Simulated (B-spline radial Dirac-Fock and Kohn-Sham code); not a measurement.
These are calculated numbers from a radial B-spline solver; the model is relaxed Dirac-Fock hole states (ΔSCF) with Breit and QED corrections and a finite nucleus. Free neutral atoms.

Task: Order these X-ray lines by photon energy, lowest first.
A. Am Kβ1
B. Po Kβ2'
C. No Kα2
D. Po Kβ3
E. Es Kα2
F. Hg Kβ2'

Result: F (82515.9 eV), D (89245.0 eV), B (92373.6 eV), E (112528.3 eV), A (120261.0 eV), C (120943.9 eV).
